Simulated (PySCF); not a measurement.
Several compounds and their computed core spectra got separated.

Method: PySCF 2.14.0, delta-SCF UKS SCAN, pcX-2 on the ionised atom, pcseg-1 elsewhere, spin-free X2C. Geometries: PBE0-D3(BJ)/def2-SVP; isolated species, one conformer each.

Line lists (1s up to Mg, 2p3/2 beyond, nothing for Ga or Ge; areas count atoms within a level, one atom standing for each set equivalent by bonding):
1. C 1s: 292.49 (area 1), 292.58 (area 1), 292.63 (area 1), 292.98 (area 1) eV; N 1s: 405.23 (area 1), 405.97 (area 1) eV
2. C 1s: 290.00 (area 1), 290.12 (area 1), 290.71 (area 1) eV
3. C 1s: 290.20 (area 1), 290.58 (area 1), 290.65 (area 1) eV

Structures:
A. `C=[C](C)[GaH2]`
B. `C(C[C@H]1C=N1)#N`
C. `[GeH3][CH2]CC`

Match each list to its structure.

- 1 = B: no other candidate has this set of levels. C 1s: 292.49 nitrile carbon, 292.58 sp3 carbon bound to nitrogen, 292.63 sp3 carbon next to a nitrile, 292.98 C=N carbon; N 1s: 405.23 nitrile nitrogen, 405.97 C=N nitrogen.
- 2 = A: another candidate has the same counts of sites, so positions decide. C 1s: 290.00 fully substituted alkene carbon, 290.12 terminal =CH2 carbon, 290.71 allylic carbon.
- 3 = C: another candidate has the same counts of sites, so positions decide. C 1s: 290.20 sp3 carbon bound to germanium, 290.58 methyl carbon, 290.65 chain CH2 carbon.

1 of these hole states is spin-contaminated (⟨S²⟩ 0.91, against 0.75; counted from 0.85) and less certain.

Timing: 3 timed runs behind this (inputs of 10 to 14 atoms) took 17 to 34 s of wall time each, on one thread (processor not recorded).
